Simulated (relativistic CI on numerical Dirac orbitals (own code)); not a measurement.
**Line list: Electric-dipole lines, Ds⁵³⁺**

Calculated at this level of theory: Dirac-Coulomb-Breit CI, KLI orbitals optimised for each configuration, model QED, unscaled Slater integrals (own radial code, finite nucleus).

Configurations in the expansion (outside the closed core [Ar] 3d10): 4s2 4p6 4d10 4f11, 4s2 4p6 4d9 4f12, 4s2 4p6 4d10 4f10 5s, 4s2 4p6 4d8 4f13, 4s2 4p6 4d10 4f9 5s2, 4s2 4p5 4d10 4f12, 4s2 4p6 4d10 4f10 5p, 4s2 4p6 4d10 4f10 5d, 4s2 4p4 4d10 4f13, 4s 4p6 4d10 4f12, 4s2 4p5 4d9 4f13, 4p6 4d10 4f13, 4s 4p6 4d9 4f13, 4s 4p5 4d10 4f13, 4s 4p6 4d10 4f11 5s, 4p6 4d10 4f12 5s. Levels of other configurations are missing.

| λ vac (nm) | Lower | Upper | A (s⁻¹) | gf | Branching (%) |
| --- | --- | --- | --- | --- | --- |
| 2.3814 | 4s2 4p6 4d10 4f11 2H°_11/2 [3] | 4s2 4p6 4d9 4f12 4G_9/2 [141] | 5.15e+11 | 4.37e-01 | 21.2 |
| 2.3843 | 4s2 4p6 4d10 4f11 4I°_15/2 [1] | 4s2 4p6 4d9 4f12 4H_13/2 [123] | 7.74e+12 | 9.23e+00 | 95.3 |
| 2.3937 | 4s2 4p6 4d10 4f11 2H°_11/2 [3] | 4s2 4p6 4d9 4f12 2G_9/2 [133] | 5.51e+12 | 4.73e+00 | 84.9 |
| 2.3947 | 4s2 4p6 4d10 4f11 2P°_3/2 [4] | 4s2 4p6 4d9 4f12 2P_3/2 [138] | 1.53e+12 | 5.26e-01 | 25.6 |
| 2.4213 | 4s2 4p6 4d10 4f11 2G°_9/2 [2] | 4s2 4p6 4d9 4f12 2F_7/2 [122] | 5.36e+12 | 3.77e+00 | 92.4 |
| 2.4231 | 4s2 4p6 4d10 4f11 2F°_7/2 [6] | 4s2 4p6 4d9 4f12 2D_5/2 [157] | 4.57e+12 | 2.41e+00 | 77.3 |
| 2.4303 | 4s2 4p6 4d10 4f11 2D°_5/2 [5] | 4s2 4p6 4d9 4f12 2P_3/2 [138] | 4.35e+12 | 1.54e+00 | 72.9 |
| 2.4445 | 4s2 4p6 4d10 4f11 2D°_5/2 [5] | 4s2 4p6 4d9 4f12 2F_7/2 [125] | 8.19e+11 | 5.87e-01 | 22.2 |
| 2.4553 | 4s2 4p6 4d10 4f11 2F°_7/2 [6] | 4s2 4p6 4d9 4f12 2G_9/2 [133] | 7.39e+11 | 6.68e-01 | 11.4 |
| 2.4559 | 4s2 4p6 4d10 4f11 2G°_9/2 [2] | 4s2 4p6 4d9 4f12 2G_9/2 [109] | 4.03e+12 | 3.64e+00 | 90.2 |
| 2.4579 | 4s2 4p6 4d10 4f11 2D°_5/2 [5] | 4s2 4p6 4d9 4f12 2D_5/2 [124] | 9.71e+11 | 5.27e-01 | 77.4 |
| 2.4649 | 4s2 4p6 4d10 4f11 2F°_7/2 [6] | 4s2 4p6 4d9 4f12 2F_7/2 [125] | 2.85e+12 | 2.07e+00 | 77.0 |
| 2.4776 | 4s2 4p6 4d10 4f11 2P°_3/2 [4] | 4s2 4p6 4d9 4f12 2P_3/2 [108] | 2.75e+12 | 1.01e+00 | 69.4 |
| 2.4932 | 4s2 4p6 4d10 4f11 2H°_11/2 [3] | 4s2 4p6 4d9 4f12 2H_11/2 [94] | 3.24e+12 | 3.63e+00 | 94.8 |
| 2.4954 | 4s2 4p6 4d10 4f11 2P°_3/2 [4] | 4s2 4p6 4d9 4f12 2P_1/2 [97] | 2.68e+12 | 5.01e-01 | 97.8 |
| 2.4997 | 4s2 4p6 4d10 4f11 4I°_15/2 [1] | 4s2 4p6 4d9 4f12 4I_15/2 [66] | 2.68e+12 | 4.02e+00 | 97.4 |
| 2.5157 | 4s2 4p6 4d10 4f11 2D°_5/2 [5] | 4s2 4p6 4d9 4f12 2P_3/2 [108] | 1.19e+12 | 4.51e-01 | 29.9 |
| 2.5162 | 4s2 4p6 4d10 4f11 4F°_7/2 [10] | 4s2 4p6 4d9 4f12 2F_7/2 [158] | 1.18e+12 | 8.92e-01 | 48.8 |
| 2.5190 | 4s2 4p6 4d10 4f11 4G°_9/2 [13] | 4s2 4p6 4d9 4f12 4F_9/2 [172] | 9.45e+11 | 8.99e-01 | 69.1 |
| 2.5207 | 4s2 4p6 4d10 4f11 2I°_13/2 [16] | 4s2 4p6 4d9 4f12 2I_13/2 [186] | 2.04e+12 | 2.72e+00 | 75.7 |
| 2.5214 | 4s2 4p6 4d10 4f11 4I°_13/2 [7] | 4s2 4p6 4d9 4f12 2I_13/2 [129] | 8.39e+11 | 1.12e+00 | 76.2 |
| 2.5298 | 4s2 4p6 4d10 4f11 2H°_9/2 [8] | 4s2 4p6 4d9 4f12 4G_9/2 [141] | 1.19e+12 | 1.14e+00 | 48.8 |
| 2.5439 | 4s2 4p6 4d10 4f11 4G°_11/2 [9] | 4s2 4p6 4d9 4f12 4H_11/2 [139] | 5.38e+11 | 6.27e-01 | 55.1 |
| 2.5543 | 4s2 4p6 4d10 4f11 2P°_3/2 [4] | 4s2 4p6 4d9 4f12 2D_5/2 [64] | 1.47e+12 | 8.60e-01 | 90.9 |
| 2.5569 | 4s2 4p6 4d10 4f11 2I°_11/2 [17] | 4s2 4p6 4d9 4f12 4H_11/2 [159] | 9.27e+11 | 1.09e+00 | 50.8 |
| 2.5574 | 4s2 4p6 4d10 4f11 2K°_15/2 [11] | 4s2 4p6 4d9 4f12 4K_15/2 [134] | 6.05e+11 | 9.50e-01 | 74.0 |
| 2.5637 | 4s2 4p6 4d10 4f11 2D°_5/2 [5] | 4s2 4p6 4d9 4f12 2F_7/2 [84] | 1.13e+12 | 8.90e-01 | 94.3 |
| 2.5759 | 4s2 4p6 4d10 4f11 2G°_9/2 [2] | 4s2 4p6 4d9 4f12 4G_11/2 [57] | 6.47e+11 | 7.72e-01 | 82.7 |
| 2.5769 | 4s2 4p6 4d10 4f11 2H°_11/2 [3] | 4s2 4p6 4d9 4f12 4H_13/2 [59] | 2.89e+11 | 4.02e-01 | 74.7 |
| 2.5925 | 4s2 4p6 4d10 4f11 2F°_7/2 [6] | 4s2 4p6 4d9 4f12 2G_9/2 [78] | 5.43e+11 | 5.47e-01 | 77.9 |

Terms are leading LS components. Brackets give the number of a level in order of energy, since labels repeat. The list gives strong lines, with weight on those to low levels, without lines whose two gauges differ by over a factor of 2.5, among the lowest 200 of 2710 levels, so that lines to higher ones, which can be the strongest, are missing. Levels whose partners in the same complex of configurations lie outside the list can be far off, and so can their lines. Rates are taken at the computed energies, electric ones in the length gauge.

At this charge energies of transitions that change n are usually good to better than 1 %, and those within a shell (Δn = 0) to a few per cent.

LS names give the leading component of a level, which can be under half, so a name can repeat, a term be missing and a line seem to break the LS rules.

The run behind this needed 3.3 s on one thread (processor not recorded).
